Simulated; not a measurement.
One change: `FCOC[SiH3]` becomes `FCO[SiH3]`.

PBE0-D4/def2-TZVP geometries, multiplicity 1. Each molecule was computed in one conformer, which needn't be the lowest.

```json
{"property": "HOMO energy (PBE/def2-TZVPP) / eV", "`FCOC[SiH3]`": "-6.54"}
{"property": "LUMO energy (ωB97M-V/def2-TZVPP) / eV", "`FCOC[SiH3]`": "2.17"}
{"property": "HOMO–LUMO gap (B3LYP/def2-TZVPP) / eV", "`FCOC[SiH3]`": "8.18"}
{"property": "HOMO energy (B3LYP/def2-TZVPP) / eV", "`FCOC[SiH3]`": "-7.77"}
{"property": "HOMO–LUMO gap (PBE/def2-TZVPP) / eV", "`FCOC[SiH3]`": "6.40"}
{"property": "HOMO–LUMO gap (PBE0/def2-TZVPP) / eV", "`FCOC[SiH3]`": "8.65"}
```

Give the same properties after the change, and the shifts. (An estimate is asked.)

Computed: 
```
                             property  `FCO[SiH3]`  shift
    HOMO energy (PBE/def2-TZVPP) / eV        -7.27  -0.73
LUMO energy (ωB97M-V/def2-TZVPP) / eV         1.89  -0.28
HOMO–LUMO gap (B3LYP/def2-TZVPP) / eV         8.60   0.42
  HOMO energy (B3LYP/def2-TZVPP) / eV        -8.62  -0.85
  HOMO–LUMO gap (PBE/def2-TZVPP) / eV         6.59   0.19
 HOMO–LUMO gap (PBE0/def2-TZVPP) / eV         9.03   0.38
```

With PBE0 the HOMO falls by 0.84 eV and the LUMO falls by 0.47 eV, so the gap widens by about 0.37 eV. PBE moves the HOMO by -0.73 eV and ωB97M-V by -0.90 eV.

B3LYP here is the variant with VWN-RPA as its local correlation; programs differ in this.

Positive LUMOs are unbound, so they and the gaps depend on the basis.

Wall-clock times of runs on species here (9 to 12 atoms): PBE0-D4/def2-TZVPP single point (2 runs), 3.3 to 4 s each on 2 to 4 threads; B97M-V/def2-TZVPP single point, 11 s on 2 threads; wB97M-V/def2-TZVPP single point (2 runs), 13 to 14 s each on 2 to 4 threads; PBE0-D4/def2-TZVP relaxation (2 runs), 24 to 45 s each on 2 to 4 threads; PBE0-D4/def2-TZVP vibrational analysis, 2 min on 2 threads. The processor was Arm Neoverse V1. The hosts were shared, and the program was a development build.
